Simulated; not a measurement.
Reactions of F2GeH4SSi, SMILES `F[SiH](F)[S][GeH3]`.

Isolated molecules relaxed with PBE0-D4/def2-TZVP; ΔE leaves out vibrations. CCSD(T)/CBS adds triple-zeta CCSD(T) − MP2 to the extrapolated MP2 energy (def2 sets, frozen cores). This one scheme is used for every species. Functionals use def2-TZVPP. No spin–orbit coupling; open shells (•) take unrestricted orbitals. For Ge, Se outer-core shells are correlated without core-valence functions, which leaves a few kJ/mol of doubt a bond. Scalar relativity is left out up to krypton. One conformer a species, not always the lowest.

```tsv
reaction	B2PLYP (kJ/mol)	ωB97M-V (kJ/mol)	CCSD(T)/CBS(def2) (kJ/mol)
`F[SiH](F)[S][GeH3]` + `C=C(N)O` → `C=C(N)[O][GeH3]` + `F[SiH](F)S`	29	33	31
`F[SiH](F)[S][GeH3]` → `F[SiH](F)S` + `[GeH2]`	212	215	223
`F[SiH](F)[S][GeH3]` + HCl → `F[SiH](F)Cl` + `[SH][GeH3]`	-37	-33	-31
`F[SiH](F)[S][GeH3]` → `F[Si]F` + `[SH][GeH3]`	203	203	217
`F[SiH](F)[S][GeH3]` + NH₃ → `N[SiH](F)F` + `[SH][GeH3]`	-9	-4	-2
`F[SiH](F)[S][GeH3]` + `C=C[SiH2]S` → `C=C[SiH2][S][GeH3]` + `F[SiH](F)S`	5	2	1
`F[SiH](F)[S][GeH3]` → `[S][GeH3]`• + `F[SiH]F`•	393	421	421
`F[SiH](F)[S][GeH3]` + H₂Se → `[GeH3][SeH]` + `F[SiH](F)S`	-5	-1	-2
`F[SiH](F)[S][GeH3]` + H₂O → `O[SiH](F)[S][GeH3]` + H–F	41	39	39
`F[SiH](F)[S][GeH3]` + HCl → `F[SiH](Cl)[S][GeH3]` + H–F	55	49	46
```

Largest T1 diagnostic: 0.015, for `F[Si]F`.

Wall times of runs on species here: PBE0-D4/def2-TZVP vibrational analysis (19 runs), 0.8 s to 3.6 min each. They ran on 2 to 4 threads of various AMD EPYC, Arm Neoverse and Intel Xeon processors (where recorded), plus one NVIDIA H100 GPU for one of the runs. Some shared hosts and GPUs; development build.
